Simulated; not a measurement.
`[CH3][In]([SH])[SH]` + `[SiH3]OBS` → `CSBO[SiH3]` + `[SH][InH][SH]`  (substitution at a C–In bond)

Computed with an electronic-structure code on PBE0-D4/def2-TZVP structures; ΔE is electronic, products minus reactants. CCSD(T)/CBS adds triple-zeta CCSD(T) − MP2 to the extrapolated MP2 energy (def2 sets, frozen cores). Functionals use def2-TZVPP. HSE06 is defined as in plane-wave codes. def2 core potentials past Kr. For In outer-core shells are correlated without core-valence functions, which leaves a few kJ/mol of doubt a bond. One conformer a species, not always the lowest.

| level | ΔE (kJ/mol) | difference from CCSD(T)/CBS |
| --- | --- | --- |
| LDA (SPW92) | 28.9 | -11.3 |
| r2SCANh-D4 | 33.2 | -7.0 |
| BHLYP-D4 | 34.8 | -5.4 |
| CAM-B3LYP-D4 | 34.1 | -6.1 |
| B2PLYP | 38.4 | -1.8 |
| PBE-QIDH | 36.4 | -3.8 |
| revPBE | 34.2 | -6.0 |
| PBE0 | 32.9 | -7.3 |
| r2SCAN0 | 33.2 | -7.0 |
| HSE06 | 33.0 | -7.2 |
| CAM-B3LYP | 34.3 | -5.9 |
| LC-ωPBE | 32.6 | -7.6 |
| RPA@PBE/def2-TZVPP | 38.3 | -1.9 |
| HF/def2-SVP | 32.5 | -7.7 |
| MP2/def2-QZVPP | 44.5 | 4.3 |
| SCS-MP2/def2-QZVPP | 41.2 | 1.0 |
| CCSD(T)/CBS | 40.2 | 0 |

Largest T1 diagnostic among the species: 0.014.

At CCSD(T), def2-SVP lies −4.9 kJ/mol from the extrapolated value and def2-TZVPP +0.3 kJ/mol. Leaving LDA and LC-ωPBE aside and taking each functional with its dispersion term where it has one, the values, not all of them listed here, spread over 12.8 kJ/mol, from B97M-V to B2PLYP. LDA lies −4.1 kJ/mol from PBE without D4. In def2-TZVPP, CCSD(T) changes the Hartree–Fock value by +8.6 kJ/mol (the triples alone add +0.1 kJ/mol) and MP2 changes it by +12.7 kJ/mol.

CCSD(T)/CBS has its own doubt, a few kJ/mol and more with outer-core shells, so smaller differences from it don't rank the levels.

Wall-clock times of runs on species here (6 to 12 atoms): LC-wPBE/def2-TZVPP single point (3 runs), 2.2 to 4.3 s each on 2 to 4 threads; CAM-B3LYP-D4/def2-TZVPP single point (4 runs), 2.8 to 5.5 s each on 2 to 4 threads; CCSD(T)/def2-QZVPP single point, 11 s on one NVIDIA H100 GPU, with 2 threads; PBE0-D4/def2-TZVP vibrational analysis (4 runs), 87 s to 2.8 min each on 2 to 4 threads. They ran on various AMD EPYC, Arm Neoverse and Intel Xeon processors (where recorded). Some hosts and some GPUs were shared with other jobs. The program was a development build.
